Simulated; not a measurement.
Consider the substitution at a C–C bond: `CCSS` + `O[SiH2][GeH3]` → `CO[SiH2][GeH3]` + `CSS`.

Isolated molecules relaxed with PBE0-D4/def2-TZVP; ΔE leaves out vibrations. CCSD(T)/CBS adds triple-zeta CCSD(T) − MP2 to the extrapolated MP2 energy (def2 sets, frozen cores). DFT in def2-TZVPP. For Ge outer-core shells are correlated without core-valence functions, which leaves a few kJ/mol of doubt a bond. Scalar relativity is left out up to krypton. Each species was taken in one conformer, which may not be the lowest.

CCSD(T)/CBS gives +61.3 kJ/mol.

**Question.** Another level gave +58.1 kJ/mol. Which?
A. LC-ωPBE/def2-TZVPP
B. CAM-B3LYP/def2-TZVPP
C. MP2/def2-TZVPP
D. BLYP/def2-TZVPP

**Answer.** A. LC-ωPBE 58.1, CAM-B3LYP 52.2, MP2/def2-TZVPP 65.3, BLYP 47.8 kJ/mol.

Largest T1 diagnostic among the species: 0.012.

In def2-TZVPP, CCSD(T) changes the Hartree–Fock value by +11.5 kJ/mol (the triples alone add +1.0 kJ/mol) and MP2 changes it by +17.9 kJ/mol. At CCSD(T), def2-SVP lies −7.2 kJ/mol from the extrapolated value and def2-TZVPP −2.4 kJ/mol.

CCSD(T)/CBS has its own doubt, a few kJ/mol and more with outer-core shells, so smaller differences from it don't rank the levels.

Wall times of runs on species here (7 to 12 atoms): LC-wPBE/def2-TZVPP single point (2 runs), 3 to 3.8 s each; PBE0-D4/def2-TZVP vibrational analysis (4 runs), 57 s to 3.3 min each. They ran on 2 to 4 threads of Arm Neoverse V1 (where recorded). Some hosts were shared with other jobs. The program was a development build.
